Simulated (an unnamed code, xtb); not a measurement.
One start, two levels: HfOF2, start shape: pyramidal, angles summing to 284°.

```xyz
4

Hf     0.2872     0.6370     0.6224
O     -0.1816     1.2594    -1.4870
F     -1.7303    -0.6439     0.8949
F      1.6246    -1.2526    -0.0304
```
Charge 0, spin multiplicity 1.

With GFN2-xTB as run in xtb the first stationary point (minimum) lies 62.8 kcal/mol below the start; the intended bonds are there, in a shape that is pyramidal, angles summing to 323°; point group Cs.

Problem. What does PBE0-D3(BJ)/def2-TZVP with def2 ECPs, restricted (unnamed code) give from the same start?

Solution. The same connectivity: the first stationary point (minimum) lies 166.6 kcal/mol below the start; the intended bonds are there, in a shape that is pyramidal, angles summing to 338°; point group Cs.
Bonds (Å): Hf1–O2 1.754, Hf1–F3 1.928, Hf1–F4 1.928; angles (°): O2–Hf1–F3 110.7, O2–Hf1–F4 110.7, F3–Hf1–F4 116.7. Spin–orbit coupling is left out, which matters for heavy atoms. Bonds are judged by distance (1.2 times the sum of covalent radii, 1.32 for bridging hydrogen, 1.5 where pieces are held stiffly; atoms across a flat four-ring of two O, N, S or halogen bridges, and doubly bridged s-block atoms, are not joined).
